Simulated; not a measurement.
Reaction (ligand exchange at a B–Br bond): `BrB1CN1` + H–F → `FB1CN1` + HBr

Gas-phase electronic energies from the program, PBE0-D4/def2-TZVP geometries. CBS: MP2 limit from def2 TZ/QZ plus the TZ coupled-cluster correction, frozen cores. This one scheme is used for every species. DFT in def2-TZVPP. For Br outer-core shells are correlated without core-valence functions, which leaves a few kJ/mol of doubt a bond. Scalar relativity is left out up to krypton.

`BrB1CN1`:

```xyz
7

Br    0.202   -1.559   -2.229
B     0.105   -0.491   -0.682
C    -0.617    0.431    0.333
N     0.793   -0.021    0.367
H    -1.273    0.026    1.102
H    -0.780    1.488    0.126
H     1.570    0.126    0.982
```

H–F:

Cartesian coordinates in Å:
```
F 0.223 0.075 -0.396
H -0.223 -0.075 0.396
```

`FB1CN1`:

Cartesian coordinates in Å:
```
F 0.973 1.911 -0.654
B 0.378 0.792 -0.304
C 0.158 -0.422 0.620
N -0.574 -0.091 -0.643
H -0.420 -0.350 1.541
H 0.802 -1.301 0.583
H -1.318 -0.539 -1.143
```

HBr:

```xyz
2

Br   -0.253   -0.334    0.574
H     0.253    0.334   -0.574
```

| level | ΔE (kJ/mol) |
| --- | --- |
| revPBE | -41.8 |
| HF/def2-TZVPP | -60.4 |

(1) What does CCSD(T)/CBS give? (An estimate is asked.)

Largest T1 diagnostic among the species: 0.012.

## Answers

(1) The calculation gave: -34.6 kJ/mol. The listed levels differ from it by -7.2, -25.8 kJ/mol.

Leaving LDA and LC-ωPBE aside and taking each functional with its dispersion term where it has one, the values, not all of them listed here, spread over 17.5 kJ/mol, from CAM-B3LYP-D4 to revPBE-D4. The D4 term adds +5.6 kJ/mol with B3LYP and +3.0 kJ/mol with PBE0; it sums over pairs of atoms, weighted by their polarisabilities, and B3LYP, whose exchange is more repulsive, gets the larger term. At CCSD(T), def2-SVP lies −24.2 kJ/mol from the extrapolated value and def2-TZVPP −3.8 kJ/mol.

B3LYP here is the variant with VWN-RPA as its local correlation; programs differ in this.

CCSD(T)/CBS has its own doubt, a few kJ/mol and more with outer-core shells, so smaller differences from it don't rank the levels.

Wall times of runs on species here (2 to 7 atoms): CCSD(T)/def2-SVP single point (4 runs), 0.15 to 4.1 s each; PBE-D4/def2-TZVPP single point (4 runs), 0.2 to 2.4 s each; CAM-B3LYP-D4/def2-TZVPP single point (4 runs), 0.2 to 3.3 s each; B3LYP-D4/def2-TZVPP single point (4 runs), 0.25 to 3.5 s each; PBE0-D4/def2-TZVP relaxation (4 runs), 0.76 to 22 s each; PBE0-D4/def2-TZVP vibrational analysis (4 runs), 1.2 s to 1.7 min each. They ran on 2 threads of AMD EPYC 7R13 or Arm Neoverse V2 (where recorded). Some hosts were shared, so the times are rough. The program was a development build.
